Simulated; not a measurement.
The numbers below are computed, except where a source is named.
The lutetium ion Lu2+, configuration [Xe] 4f14 6s1.

Code: a radial shooting solver on a logarithmic mesh with Libxc functionals. Model: Dirac Kohn-Sham, BLYP, spin-unpolarised, spherical densities, point nucleus; speed of light set to 411.108 atomic units (3 times the physical value, a model run).

Energy parts (hartree):
part                       energy
total                 -13926.7475
kinetic                14067.7078
electron-nucleus      -33252.4024
Hartree                 5546.1501
exchange-correlation    -288.2029

Orbitals (lengths in bohr, moments of r in powers of bohr):
orbital,occ.,eigenvalue (hartree),<r>,small-component weight
1s1/2,2,-2166.202,0.02113,7.40e-03
2s1/2,2,-354.6150,0.08939,1.62e-03
2p1/2,2,-339.1897,0.07552,1.63e-03
2p3/2,4,-335.3007,0.07631,1.62e-03
3s1/2,2,-80.20537,0.2286,5.31e-04
3p1/2,2,-73.15683,0.2185,5.25e-04
3p3/2,4,-72.33692,0.2199,5.21e-04
3d3/2,4,-59.31415,0.1934,5.10e-04
3d5/2,6,-59.10381,0.1939,5.08e-04
4s1/2,2,-15.99926,0.5133,1.69e-04
4p1/2,2,-13.11566,0.5223,1.59e-04
4p3/2,4,-12.93251,0.5258,1.58e-04
4d3/2,4,-7.76155,0.5491,1.37e-04
4d5/2,6,-7.72191,0.5504,1.37e-04
5s1/2,2,-2.52676,1.262,3.34e-05
5p1/2,2,-1.74568,1.416,2.64e-05
5p3/2,4,-1.72237,1.427,2.60e-05
4f5/2,6,-1.16863,0.6924,8.96e-05
4f7/2,8,-1.16193,0.6938,8.94e-05
6s1/2,1,-0.61004,3.239,5.63e-06

The highest occupied level is 6s1/2 at -16.600 eV. The density falls to 0.001 e/bohr^3 at r = 4.17 bohr.

The calculation behind this took 0.2 s on one thread (processor not recorded).
